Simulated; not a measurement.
Consider the redistribution: `O=C[SiH2]CS` + `F[SiH2][SiH2]S` → `SC[SiH2]S` + `O=C[SiH2][SiH2]F`.

Program: an electronic-structure code. Geometries: PBE0-D4/def2-TZVP. ΔE: electronic, gas phase. CCSD(T)/CBS adds triple-zeta CCSD(T) − MP2 to the extrapolated MP2 energy (def2 sets, frozen cores). Functionals use def2-TZVPP. B3LYP here is the variant with VWN-RPA as its local correlation; programs differ in this. Each species was taken in one conformer, which may not be the lowest.

```
         level  ΔE (kJ/mol)
     r2SCAN-D4         -1.7
       PBE0-D4         -2.2
      B3LYP-D4         -1.7
       ωB97X-V         -2.7
           PBE         -1.9
          PBE0         -2.3
MP2/def2-TZVPP         -4.1
 HF/def2-QZVPP         -2.8
```

**Question.** What does CCSD(T)/CBS give? (Best estimate.)

**Answer.** Computed: -3.7 kJ/mol. The listed levels differ from it by 2.0, 1.5, 2.0, 1.0, 1.8, 1.4, -0.4, 0.9 kJ/mol.

Largest T1 diagnostic among the species: 0.015.

CCSD(T)/CBS has its own doubt, a few kJ/mol and more with outer-core shells, so smaller differences from it don't rank the levels.

Wall-clock times of runs on species here (9 to 11 atoms): PBE0-D4/def2-TZVPP single point (4 runs), 2.8 to 4.7 s each on 2 to 4 threads; PBE0-D4/def2-TZVP vibrational analysis (2 runs), 2.8 to 3 min each on 2 threads. They ran on Arm Neoverse V1 or Arm Neoverse V2. The hosts were shared with other jobs. The program was a development build.
